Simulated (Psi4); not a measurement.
The Psi4 input:
```
memory 2 GB

molecule mol {
1 1
C    -1.494238   -1.060110   -0.615231
C    -0.412442   -0.480098   -0.355467
C     0.194795    0.543183    0.481223
C     1.472258    0.893946    0.457085
H    -2.406917   -1.560709   -0.845536
H     0.322502   -0.954709   -1.039145
H    -0.520280    1.007255    1.148688
H     2.216466    0.458326   -0.190678
H     1.825998    1.668317    1.121014
}

set {
  basis def2-svp
  reference rks
  scf_type pk
  puream true
  d_convergence 1e-8
  dft_radial_points 99
  dft_spherical_points 590
}

energy('cam-b3lyp')
print_variables()
```

Task: Give the total energy at the level Psi4 with CAM-B3LYP/def2-SVP.

Result: -154.7814 Eh

Task: Estimate the number of basis functions that CAM-B3LYP/def2-SVP returns for this input.

Result: 81
